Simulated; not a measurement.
Values are calculated unless marked as measured or tabulated.
Correlation energies from several functionals, in hartree. Species: Kr [Kr]; Cr+ [Ar] 3d5; Si4+ [Ne]. Code: a radial shooting solver on a logarithmic mesh with Libxc functionals. Model: non-relativistic Kohn-Sham, exchange-only B88, spin-polarised, spherical densities, point nucleus. Every spin shell is full or empty, so the densities are truly spherical. Functionals are evaluated on that one density, not self-consistently.

functional,Kr,Cr+,Si4+
PW92,-3.2670,-1.9187,-0.87674
VWN5,-3.2816,-1.9284,-0.88126
PZ,-3.2652,-1.9086,-0.87408
Wigner,-1.9078,-1.1090,-0.53531
PBE,-1.7615,-0.97491,-0.38950
LYP,-1.7487,-1.0054,-0.42900
AM05,-3.0188,-1.7587,-0.79159
OP (B88),-1.6878,-0.96725,-0.43393
TPSS,-1.7651,-0.97710,-0.39291
revTPSS,-1.7924,-0.99499,-0.40172
SCAN,-1.7585,-0.97817,-0.37843
r2SCAN,-1.7726,-0.98487,-0.38200
B95,-2.1098,-1.1482,-0.46950

Timing: 3 timed runs behind this took 0.08 to 0.17 s of wall time each, on one thread of Intel Xeon Platinum 8559C. The hosts were shared, so the times are rough.
